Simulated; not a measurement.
Question: All-electron atom: Ra42+ in [Kr] 4d10 (the NIST ground configuration). All-electron calculation, Dirac Kohn-Sham, PBE, spin-unpolarised, spherical densities, finite nucleus; Fermi nuclear charge, rms radius 5.7211 fm. Program: a radial shooting solver on a logarithmic mesh with Libxc functionals.

Spin-orbit splittings of the eigenvalues, e(l+1/2) - e(l-1/2), with zeta = 2 splitting/(2l+1) and mean radii in bohr:

| shell | occ. | splitting (eV) | zeta (eV) | <r> j=l-1/2 | <r> j=l+1/2 |
|---|---|---|---|---|---|
| 2p | 6 | ? | ? | 0.04922 | 0.05891 |
| 3p | 6 | 710.0 | 473.3 | 0.1471 | 0.1641 |
| 3d | 10 | 147.3 | 58.92 | 0.1419 | 0.1469 |
| 4p | 6 | 215.8 | 143.9 | 0.3194 | 0.3466 |
| 4d | 10 | 43.79 | 17.52 | 0.3359 | 0.3434 |

Estimate the 2p splitting.

Answer: 3074 eV (zeta = 2049 eV).

The calculation behind this took 0.09 s on one thread (processor not recorded).
